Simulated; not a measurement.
C2H8B2O can be A, `BCC(B)O`, or B, `CBCBO`.

Calculated with an electronic-structure code (gas phase, PBE0-D4/def2-TZVP geometries, no zero-point term in ΔE). CCSD(T)/CBS is the MP2 limit (def2-TZVPP, def2-QZVPP) plus CCSD(T) − MP2 in def2-TZVPP, frozen cores. DFT in def2-TZVPP. B3LYP here is the variant with VWN-RPA as its local correlation; programs differ in this. One conformer a species, not always the lowest.

Q: Which is lower in electronic energy at CCSD(T)/CBS, and by how much? (Estimate.)

A: The calculation gave: B, by 74.2 kcal/mol.

Q: Give E(B) − E(A) in kcal/mol with PBE0-D4, CCSD/def2-TZVPP, r2SCAN-D4, ωB97M-V, PBE-D4, HF/def2-TZVPP, B3LYP. (Best estimate.)

A: the program gave: PBE0-D4 -74.9, CCSD/def2-TZVPP -73.9, r2SCAN-D4 -76.1, ωB97M-V -74.5, PBE-D4 -74.8, HF/def2-TZVPP -72.3, B3LYP -75.1. None reverses the order clearly.

Largest T1 diagnostic: 0.012.

The D4 term adds +0.7 kcal/mol with B3LYP and +0.3 kcal/mol with PBE0; it sums over pairs of atoms, weighted by their polarisabilities, and B3LYP, whose exchange is more repulsive, gets the larger term. In def2-TZVPP, CCSD(T) changes the Hartree–Fock value by −1.7 kcal/mol (the triples alone add −0.2 kcal/mol) and MP2 changes it by −3.5 kcal/mol.

Wall times of runs on species here (13 atoms): PBE-D4/def2-TZVPP single point (2 runs), 2.1 to 2.7 s each; CCSD(T)/def2-TZVPP single point (2 runs), 2 to 3 min each. They ran on 4 threads of Arm Neoverse V1 or Arm Neoverse V2. The hosts were shared with other jobs. The program was a development build.
